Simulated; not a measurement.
Results of a calculation; reference values are marked as such.
Coulomb parameter of the 5f shell of neutral americium in the model configuration [Rn] 5f5 7s2 7p2, as a second difference U = [E(n + 0.5) + E(n - 0.5) - 2 E(n)] / (0.5)^2 with all orbitals relaxed. "Bare": the charge of the atom changes with n. "Screened": the 7p shell takes up the change at fixed total charge, which measures U(5f,5f) + U(7p,7p) - 2 U(5f,7p). Code: a radial shooting solver on a logarithmic mesh with Libxc functionals. Model: Dirac Kohn-Sham, PBEsol, spin-unpolarised, spherical densities, point nucleus; open shells are shared between the two j in proportion to 2j + 1.

start: configuration [Rn] 5f5 7s2 7p2; E - E(n) (eV) 0.000
bare +0.5: configuration [Rn] 5f5.5 7s2 7p2; E - E(n) (eV) -6.019
bare -0.5: configuration [Rn] 5f4.5 7s2 7p2; E - E(n) (eV) 8.916
screened +0.5: configuration [Rn] 5f5.5 7s2 7p1.5; E - E(n) (eV) -5.247
screened -0.5: configuration [Rn] 5f4.5 7s2 7p2.5; E - E(n) (eV) 6.705

U(bare) = 11.585 eV, U(screened by 7p) = 5.832 eV, against the Slater integral F0(5f,5f) = 20.246 eV with frozen orbitals. The step up makes a negative ion, whose loosely bound charge lowers the bare value.

Cost: 5 timed runs behind this took 0.2 to 0.22 s of wall time each (median 0.21 s), on one thread (processor not recorded).
